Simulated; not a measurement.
This singlet lies 1.68 eV below the relaxed triplet at the level composite: frozen-core CCSD(T) with HF/cc-pVQZ and the correlation energy extrapolated as X^-3 from cc-pVTZ and cc-pVQZ, plus CCSDT(Q) minus CCSD(T) in cc-pVDZ.

Species: HFSi, SMILES `F[SiH]` (lower singlet) (charge 0, multiplicity 1).

### Question
Give a relaxed geometry from the program with PBE0-D3(BJ)/def2-TZVP.

### Answer
the end point of this relaxation (outside a Z-matrix the atoms follow the SMILES, hydrogens last).
Z-matrix (Å, degrees):
```
Si
F 1 1.6123
H 1 1.5407 2 96.35
```
